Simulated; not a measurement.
Question: The astatine anion At-, [Rn], held by a Watson sphere: a shell of charge +1 at radius R that stands for the Madelung well of a crystal (potential energy -1/R inside, -1/r outside, in hartree with lengths in bohr). Method: scalar-relativistic Kohn-Sham, r2SCAN, spin-polarised, spherical densities, finite nucleus; meta-GGA in the generalised Kohn-Sham scheme; Fermi nuclear charge, rms radius of each element as measured or else 0.836 A^(1/3) + 0.57 fm; computed with a radial shooting solver on a logarithmic mesh with Libxc functionals.

| R (bohr) | e(5d) (eV) | e(6s) (eV) | e(6p) (eV) | <r> 6p (bohr) | sum of <r^2> (bohr^2) | X-ray form factor at sin(theta)/lambda = 0.3 1/angstrom |
|---|---|---|---|---|---|---|
| 4.12 | -38.829 | -18.540 | -6.137 | 2.763 | 90.14 | 63.686 |
| 5.04 | -38.120 | -17.749 | -5.342 | 2.806 | 92.22 | 63.694 |
| 5.05 | -38.112 | -17.742 | -5.334 | 2.806 | 92.24 | 63.694 |
| 5.15 | -38.040 | -17.665 | -5.255 | 2.809 | 92.40 | 63.694 |
| 5.85 | -37.567 | -17.170 | -4.751 | 2.826 | 93.31 | 63.696 |
| 6.01 | -37.467 | -17.067 | -4.647 | 2.829 | 93.46 | 63.696 |
| 6.17 | -37.370 | -16.968 | -4.546 | 2.831 | 93.60 | 63.697 |

Estimate the row for R = 2.97 bohr.

Answer: e(5d) (eV) -39.799; e(6s) (eV) -19.785; e(6p) (eV) -7.234; <r> 6p (bohr) 2.661; sum of <r^2> (bohr^2) 85.72; X-ray form factor at sin(theta)/lambda = 0.3 1/angstrom 63.647.

Time and hardware: 8 timed runs behind this took 0.23 to 0.25 s of wall time each (median 0.24 s), on one thread (processor not recorded).
